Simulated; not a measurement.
All-electron atom: Te V in [Kr] 4d10 5s2. All-electron calculation, Dirac Kohn-Sham, LDA (Slater exchange, Perdew-Wang correlation), spin-unpolarised, spherical densities, finite nucleus; Fermi nuclear charge, rms radius 4.7423 fm. Program: a radial shooting solver on a logarithmic mesh with Libxc functionals.

Spin-orbit splittings of the eigenvalues, e(l+1/2) - e(l-1/2), with zeta = 2 splitting/(2l+1) and mean radii in bohr:

2p: occ. 6; splitting (eV) 274.1; zeta (eV) 182.7; <r> j=l-1/2 0.1009; <r> j=l+1/2 0.1064
3p: occ. 6; splitting (eV) 51.08; zeta (eV) 34.05; <r> j=l-1/2 0.3125; <r> j=l+1/2 0.3240
3d: occ. 10; splitting (eV) 10.69; zeta (eV) 4.278; <r> j=l-1/2 0.2948; <r> j=l+1/2 0.2984
4p: occ. 6; splitting (eV) 9.838; zeta (eV) 6.559; <r> j=l-1/2 0.8000; <r> j=l+1/2 0.8288
4d: occ. 10; splitting (eV) 1.504; zeta (eV) 0.6015; <r> j=l-1/2 0.9542; <r> j=l+1/2 0.9657
5p: occ. 0; splitting (eV) 1.427; zeta (eV) 0.9511; <r> j=l-1/2 2.078; <r> j=l+1/2 2.140

Time and hardware: the calculation behind this took 0.12 s of wall time on one thread (processor not recorded).
